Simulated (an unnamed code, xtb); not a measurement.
Stretching the N5–H6 bond in H6InN (SMILES N.[InH3]) (multiplicity 1 held, fragments rigid). Energies count from the point at 1.014 Å.
Geometry at that point (charge 0, multiplicity 1):
```xyz
8

In    -0.3196    -0.0495     0.2361
H      0.5399    -0.8025     1.5501
H     -0.7235     1.6402     0.3527
H     -1.2110    -1.0539    -0.8723
N      1.6192     0.2510    -1.1964
H      1.3560     0.6955    -2.0691
H      2.0478    -0.6421    -1.4135
H      2.3147     0.8332    -0.7427
```

```csv
level,energy at R = 3.245 Å (kcal/mol),cost
GFN2-xTB,121.71,-
R-HF/def2-SVP,213.63,-
U-HF/def2-SVP,93.22,-
R-MP2/def2-SVP,144.20,-
U-MP2/def2-SVP,120.72,-
R-SCS-MP2/def2-SVP,134.21,-
U-SCS-MP2/def2-SVP,120.38,-
R-CCSD/def2-SVP,131.01,-
U-CCSD/def2-SVP,118.26,-
R-CCSD(T)/def2-SVP,111.97,-
U-CCSD(T)/def2-SVP,118.98,-
"CASSCF(2,2)/def2-SVP",106.59,-
"SC-NEVPT2 on CASSCF(2,2)/def2-SVP",120.06,×1
"FIC-NEVPT4(SD) on CASSCF(2,2)/def2-SVP",118.56,×1
"FIC-MRCISD on CASSCF(2,2)/def2-SVP",117.26,-
"FIC-MRCISD+Q on CASSCF(2,2)/def2-SVP",118.31,×1
```

The rows run from 93.22 (U-HF/def2-SVP) to 213.63 kcal/mol (R-HF/def2-SVP). In def2-SVP the value moves U-HF 93.22, U-MP2 120.72, U-CCSD 118.26, U-CCSD(T) 118.98, a shift of 25.76 from U-HF to U-CCSD(T). With the bond this far stretched, coupled cluster on a closed-shell reference fails: R-CCSD ends too high (131.01) and the perturbative triples of R-CCSD(T) overshoot downwards (111.97), against 118.31 from FIC-MRCISD+Q, so neither is the bond's true energy.

Restricted levels (R-, RO-) in cc, def2 and unpolarised 6-31G sets keep to the state of the molecule at rest. Unrestricted levels (U-) break spin symmetry where that is lower. Active spaces are followed from a long bond inwards. Levels need not reach the same state.

Correlated levels freeze the cores. Filled d and f shells under p-block atoms count as core.

Doubts at one or more of the structures used: a restricted determinant that unrestricted orbitals would lower (R-HF/def2-SVP, R-MP2/def2-SVP, R-SCS-MP2/def2-SVP, R-CCSD/def2-SVP, R-CCSD(T)/def2-SVP); a spin-contaminated determinant (U-HF/def2-SVP, U-MP2/def2-SVP, U-SCS-MP2/def2-SVP, U-CCSD/def2-SVP, U-CCSD(T)/def2-SVP); other coupled-cluster roots lie near (R-CCSD/def2-SVP, R-CCSD(T)/def2-SVP).

Codes used: unnamed code (Gaussian basis) for Hartree–Fock, density functionals and correlated methods; xtb for the GFN methods. Each number belongs to the level named beside it. In def2 rows elements past Kr take small-core potentials, without spin–orbit coupling. The GFN methods have no spin term and hold the electronic entropy of 300 K.

Costs are rough ratios of core time to FIC-NEVPT4(SD) on CASSCF(2,2)/def2-SVP (about 6 s over the structures, on one shared machine); a dash marks a level with no comparable run of its own.

The unnamed code is an electronic-structure program.
